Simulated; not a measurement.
Cost and result for the atomization energy of C2H7FOSeSi (`CO[SiH](F)[Se]C`) (13 atoms, 12 bonds).

Z-matrix (Å, degrees):
```
C
O 1 1.412
H 1 1.090 2 107.9
H 1 1.094 2 111.4 3 119.5
H 1 1.095 2 111.1 3 -119.1
Si 2 1.621 1 126.0 3 -175.0
Se 6 2.252 2 109.9 1 61.2
F 6 1.589 2 105.4 1 -177.5
H 6 1.484 2 113.5 1 -61.4
C 7 1.960 6 95.9 2 -163.2
H 10 1.087 7 110.1 6 -79.0
H 10 1.089 7 110.2 6 43.3
H 10 1.088 7 106.4 6 161.9
```

Total charge 0; spin multiplicity 1. Correlated methods include outer-core shells of Se, which these sets cover unevenly. Scalar relativity is left out up to krypton. All single points use the PBE0-D4/def2-TZVP geometry. It is one conformer, not always the lowest. Program: an electronic-structure code. All runs use 2 threads of an AMD EPYC 7R13 on a shared host and a share of an NVIDIA H100 80 GB. Times are those of one run each, without the atoms' runs, and a repeat can differ threefold. Electronic energies, without spin–orbit coupling; frozen cores. CCSD(T)/CBS adds CCSD(T) − MP2 in def2-TZVPP to the MP2 limit, and its time is that of the two runs behind it. T1 = 0.011. With those shells the extrapolation isn't a true limit. B3LYP takes the VWN-RPA correlation (the form of Gaussian; ORCA's B3LYP/G).

CCSD(T)/CBS is a level of theory with its own doubt, some kJ/mol a heavy atom from the limit and from the frozen cores, so smaller differences don't rank the functionals.

```
                             level  functions  wall time
                PBE0-D4/def2-TZVPP        312      2.4 s
   PBE-D4/def2-TZVPP (with forces)        312      2.6 s
r2SCAN-D4/def2-TZVPP (with forces)        312      2.7 s
 B3LYP-D4/def2-TZVPP (with forces)        312        3 s
                ωB97X-V/def2-TZVPP        312      3.9 s
                 B2PLYP/def2-TZVPP        312      6.5 s
  ωB97M-V/def2-TZVPP (with forces)        312        9 s
                    MP2/def2-QZVPP        597        9 s
                CCSD(T)/def2-TZVPP        312       12 s
                 CCSD(T)/CBS(def2)          –       21 s
```

**Question.** What atomization energy does each give, and how far from CCSD(T)/CBS? (Estimate.)

**Answer.** Computed: 
```tsv
level	atomization (kcal/mol)	difference from CCSD(T)/CBS	per bond
PBE0-D4/def2-TZVPP	1161.6	-8.3	-0.7
PBE-D4/def2-TZVPP (with forces)	1181.5	11.6	1.0
r2SCAN-D4/def2-TZVPP (with forces)	1168.1	-1.8	-0.2
B3LYP-D4/def2-TZVPP (with forces)	1162.1	-7.8	-0.7
ωB97X-V/def2-TZVPP	1168.2	-1.7	-0.1
B2PLYP/def2-TZVPP	1151.5	-18.4	-1.5
ωB97M-V/def2-TZVPP (with forces)	1165.8	-4.1	-0.3
MP2/def2-QZVPP	1177.9	8.0	0.7
CCSD(T)/def2-TZVPP	1137.5	-32.4	-2.7
CCSD(T)/CBS(def2)	1169.9	0.0	0.0
```

From PBE to PBE0 (25 % exact exchange), in def2-TZVPP and without D4, the atomization energy moves by −18.8 kcal/mol: exact exchange takes away binding that semilocal exchange gives to molecules. The D4 term adds +11.9 kcal/mol with B3LYP and +6.3 kcal/mol with PBE0; it sums over pairs of atoms, weighted by their polarisabilities, and B3LYP, whose exchange is more repulsive, gets the larger term. In def2-TZVPP, CCSD(T) changes the Hartree–Fock value by +283.9 kcal/mol (the triples alone add +16.7 kcal/mol) and MP2 changes it by +305.0 kcal/mol; breaking electron pairs costs correlation energy, which Hartree–Fock lacks.

For some Ge, Se and Sn compounds the MP2-based and the directly extrapolated limit differ by 10 to 25 kJ/mol.
